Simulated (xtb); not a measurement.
C4H15HfN2OSi (SMILES C[N](C)[Hf]([O][SiH3])[N](C)C), doublet, geometry from GFN2-xTB (such geometries of metal compounds can be far from the true shape) (the multiplicity is a formal guess). Base run: xtb with GFN0-xTB.

Here is a job for xtb.
```
$ xtb mol.xyz --gfn 0 --uhf 1 --json

# file mol.xyz
24

Hf     0.11216073    -0.24255371    -0.01105502
N      0.15585349    -1.44501627     1.55243199
C     -1.15307816    -1.28228530     2.16944864
C      1.19714286    -1.06983756     2.49190020
H     -1.24079941    -1.91570359     3.06309483
H     -1.33511232    -0.23000189     2.48664360
H     -1.93085087    -1.58137233     1.45771075
H      1.09114227    -0.02522926     2.83916698
H      1.16371090    -1.72188539     3.37544024
H      2.17367022    -1.18254222     2.01720091
N      1.30408760     1.31306995     0.18943139
C      0.45197570     2.33447247     0.78058082
C      1.74492215     1.73559918    -1.13128054
H      1.02684293     3.24894125     0.98133007
H     -0.39152252     2.60771731     0.11563817
H      0.05443441     1.96346615     1.73729749
H      0.89861445     1.98741003    -1.79675482
H      2.37914087     2.63027919    -1.04875822
H      2.34273125     0.93833063    -1.58789854
O     -1.51705104     0.19471300    -0.89935996
Si    -1.52364794     0.00007818    -2.48372417
H     -1.56349528     1.30889784    -3.15300380
H     -2.67996097    -0.80659893    -2.87371357
H     -0.26200143    -0.70070920    -2.90735298
```

The base run was repeated with changes; each row names its change, and settings that it needs were set with it.

| change | ΔE vs base (mEh) |
|---|---|
| base | 0.000 |
| etemp = 1000 | -2.149 |
| acc = 0.1 | 0.000 |
